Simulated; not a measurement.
Reactions of C2H9NSi2 (`NC1C[SiH2][SiH2]1`).

Gas-phase electronic energies from the program, PBE0-D4/def2-TZVP geometries. CCSD(T)/CBS adds triple-zeta CCSD(T) − MP2 to the extrapolated MP2 energy (def2 sets, frozen cores). This one scheme is used for every species, atoms too. No spin–orbit coupling; open shells (•) take unrestricted orbitals. Spin–orbit coupling would lower the free atoms: a little for C, Si. Each species was taken in one conformer, which may not be the lowest.

Problem. Order these by ΔE at CCSD(T)/CBS, lowest first. (Estimate.)
A. `NC1C[SiH2][SiH2]1` → `N=CC[SiH2][SiH3]`
B. `NC1C[SiH2][SiH2]1` → `C=C(N)[SiH2][SiH3]`
C. `NC1C[SiH2][SiH2]1` + HCl → `ClC1C[SiH2][SiH2]1` + NH₃
D. `NC1C[SiH2][SiH2]1` → `CC1[SiH2]N1[SiH3]`
E. `NC1C[SiH2][SiH2]1` → 2 C• + 9 H• + N• + 2 Si•
F. `NC1C[SiH2][SiH2]1` + H–F → `FC1C[SiH2][SiH2]1` + NH₃

Solution. D (-0.46 eV), C (-0.20 eV), A (-0.06 eV), B (+0.04 eV), F (+0.21 eV), E (+50.21 eV).

Largest T1 diagnostic: 0.013, for `N=CC[SiH2][SiH3]`.

Wall times of runs on species here: PBE0-D4/def2-TZVP vibrational analysis (6 runs), 1.2 s to 3.7 min each. They ran on 2 to 4 threads of AMD EPYC 7R13 or Arm Neoverse V2 (where recorded). Some shared hosts; development build.
